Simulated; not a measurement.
The numbers below are computed, except where a source is named.
Q: All-electron atom: At VII in [Xe] 4f14 5d10 6s1. Code: a radial shooting solver on a logarithmic mesh with Libxc functionals. Model: scalar-relativistic Kohn-Sham, exchange-only LDA, spin-unpolarised, spherical densities, finite nucleus; Fermi nuclear charge, rms radius 5.5391 fm. Some entries of the table are withheld. Estimate them.

orbital,occ.,eigenvalue (Ry),<1/r> (bohr^-1)
1s,2,-7044.979,107.1
2s,2,-1281.536,25.19
2p,6,-1091.656,21.85
3s,2,-316.4723,9.329
3p,6,-262.5762,8.369
3d,10,-209.8904,7.832
4s,2,-78.31803,4.039
4p,6,-60.65305,3.611
4d,10,-40.93671,3.255
4f,14,-19.35118,(1)
5s,2,-18.70427,1.748
5p,6,-13.56880,1.507
5d,10,-7.83051,1.195
6s,1,(2),0.7495

A: 
(1) 4f <1/r> (bohr^-1): 2.884
(2) 6s eigenvalue (Ry): -5.91363

The run behind this took 1.5 s of wall time on one thread (processor not recorded).
